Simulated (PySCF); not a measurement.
**A fit for the $^{29}$Si shielding**

GIAO PBE0/pcSseg-1 on PBE0-D3(BJ)/def2-SVP geometries (PySCF 2.14, gas phase, non-relativistic):

```csv
SMILES,Hirshfeld charge (e) of Si,σ(Si) (ppm)
C[NH][GeH2][O][SiH3],0.352,391.9
CN(C)[C](=O)[GeH2][O][SiH3],0.366,385.6
FC(F)(F)[C](F)(F)[GeH2][O][SiH3],0.367,380.7
N#C[CH2][GeH2][O][SiH3],0.370,379.5
O[B](O)[GeH2][O][SiH3],0.357,384.8
O=[CH][GeH2][O][SiH3],0.368,383.4
F[C](F)(F)[GeH2][O][SiH3],0.364,382.2
```

(1) Fit σ(Si) as a line in the Hirshfeld charge of Si. How well does it hold?

(2) A further member, `[SiH3][O][GeH2][N]1CCCC1`, has x = 0.354. What does the line predict, and what does the calculation give?

Answers

(1) σ = 577.9 − 533.6 x, with x in e; correlation -0.85, rms deviation 2.0 ppm, largest 3.0 ppm at `CN(C)[C](=O)[GeH2][O][SiH3]`. A charge says how many electrons sit at the atom, not how easily they circulate, so such a line holds only within like compounds.

(2) The line gives 389.0 ppm; the calculation 389.0 ppm, a difference of 0.0 ppm, within the usual scatter of the fit.

Spin–orbit effects of the fourth-row atoms are absent.

Time and hardware: 8 timed runs behind this (PBE0/pcSseg-1 NMR shielding; inputs of 11 to 21 atoms) took 11 s to 2 min of wall time each (median 33 s), on one thread of various Arm Neoverse and Intel Xeon processors. The hosts were shared with other jobs.
